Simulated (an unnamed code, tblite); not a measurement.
Cost and result up the ladder for ZnCl₃⁻ (the lowest singlet isomer of a short search) (4 atoms). The state is a singlet with charge -1. Geometry: PBE-D4/def2-SVPD.

Cartesian coordinates in Å:
```
Zn 0.000 0.000 0.000
Cl -1.222 0.628 1.771
Cl 1.368 -1.770 0.153
Cl -0.146 1.142 -1.924
```

The unnamed code on 4 threads of Intel Xeon on a shared host; xTB runs through tblite. Times are rough, summed over both states, and most runs start from the orbitals of an earlier one. PBE0-D4/def2-TZVPD serves as the yardstick here, not as an exact answer. The other state is a doublet.

The xTB rows come from tblite. HOMO above LUMO, or a gap near zero within one spin, warns that the state may not be the lowest or that an electron is smeared out. The structure comes from a short search, and lower isomers may exist.

Raw xTB energies of ions are shifted by several eV.

```json
{"level": "PBE0-D4/def2-TZVPD (with forces)", "functions": "189", "vertical IE (eV)": "5.94", "difference from PBE0-D4/def2-TZVPD (eV)": "0.00", "remarks": "–"}
{"level": "GFN2-xTB", "functions": "31", "vertical IE (eV)": "9.97", "difference from PBE0-D4/def2-TZVPD (eV)": "4.03", "remarks": "–"}
{"level": "PBE-D4/def2-TZVPD", "functions": "189", "vertical IE (eV)": "5.36", "difference from PBE0-D4/def2-TZVPD (eV)": "-0.58", "remarks": "gap within one spin near zero (doublet)"}
{"level": "GFN1-xTB", "functions": "31", "vertical IE (eV)": "10.71", "difference from PBE0-D4/def2-TZVPD (eV)": "4.78", "remarks": "–"}
```

Question: Estimate how long each takes.

Answer: PBE-D4/def2-TZVPD 12 s; PBE0-D4/def2-TZVPD (with forces) 36 s. On shared hardware such times vary by a factor of up to 3.
